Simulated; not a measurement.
Task: Name a neutral molecule of C, S, Si and H with HOMO–LUMO gap (PBE0/def2-TZVPP) between 6.35 and 6.65 eV and HOMO energy (PBE0/def2-TZVPP) between -7.25 and -6.95 eV (PBE0-D4/def2-TZVP geometry).

Result: `[SiH3]SCS` (6.60 eV, -6.96 eV); `C1[SiH2]S1` (6.60 eV, -6.98 eV); `C#CS[SiH3]` (6.64 eV, -6.97 eV); `S[SiH]1C=C1` (6.60 eV, -7.00 eV); `C#CC1[SiH2]S1` (6.45 eV, -7.14 eV); `C=C(C)S[SiH3]` (6.64 eV, -7.04 eV). Other molecules can fit too; these were computed, each in one conformer that needn't be the lowest.

Wall-clock times of runs on species here: PBE0-D4/def2-TZVP vibrational analysis (5 runs), 1.8 to 3.5 min each. They ran on 2 threads of various AMD EPYC, Arm Neoverse and Intel Xeon processors. Shared hosts; development build.
